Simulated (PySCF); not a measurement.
Precursor series Zn N(CH3)2-Br. All species are isolated molecules in the gas phase. One relaxed conformer stands for each flexible species; it need not be the lowest.

These are PBE-D3(BJ)/def2-TZVP // TPSS-D3(BJ)/def2-SVP in PySCF values and carry that method's errors. 

| species | HOMO (eV) | HOMO–LUMO gap (eV) |
|---|---|---|
| 0 of 2 N(CH3)2 replaced by Br ([Zn(N(CH3)2)2]) | [?] | 3.40 |
| 1 of 2 N(CH3)2 replaced by Br ([Zn(N(CH3)2)(Br)]) | -4.91 | 3.02 |
| 2 of 2 N(CH3)2 replaced by Br | -7.31 | 4.58 |

Some entries are withheld; supply them.


- 0 of 2 N(CH3)2 replaced by Br ([Zn(N(CH3)2)2]), HOMO (eV): -4.50
